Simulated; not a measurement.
C₂H₅AlO₂ (`C=[CH][Al]([OH])[OH]`), relaxed with RKS PBE-D4/def2-SVP from a rough embedded geometry. The force threshold is 0.03 eV/Å; the program also tests the step.

Total charge 0; spin multiplicity 1.

Start:

```xyz
10

C     1.358    0.892    1.085
C     0.380    0.024    1.065
Al   -0.836   -0.184   -0.470
O    -0.706    0.784   -1.936
O    -2.142   -1.509   -0.399
H     1.461    1.603    0.190
H     1.981    1.033    1.915
H     0.222   -0.651    1.936
H    -0.025    0.338   -2.575
H    -1.692   -2.331   -0.811
```

Q: How much energy does the relaxation release, and in how many steps? (Best estimate.)

A: the program gave: 0.88 eV, in 7 steps.

Q: Which bonds change most? (Best estimate.)

A: the program gave: Al3–O5 from 1.862 to 1.716 Å; O4–H9 from 1.034 to 0.969 Å; C1–H7 from 1.047 to 1.106 Å; O5–H10 from 1.024 to 0.970 Å.

Q: Give the relaxed structure. (Best estimate.)

A: the program gave:
```xyz
10

C     1.308    0.982    1.014
C     0.406   -0.024    1.049
Al   -0.691   -0.522   -0.480
O    -0.567    0.217   -2.029
O    -1.847   -1.775   -0.284
H     1.475    1.594    0.108
H     1.934    1.256    1.884
H     0.314   -0.576    2.005
H     0.072    0.912   -2.244
H    -2.405   -2.063   -1.023
```
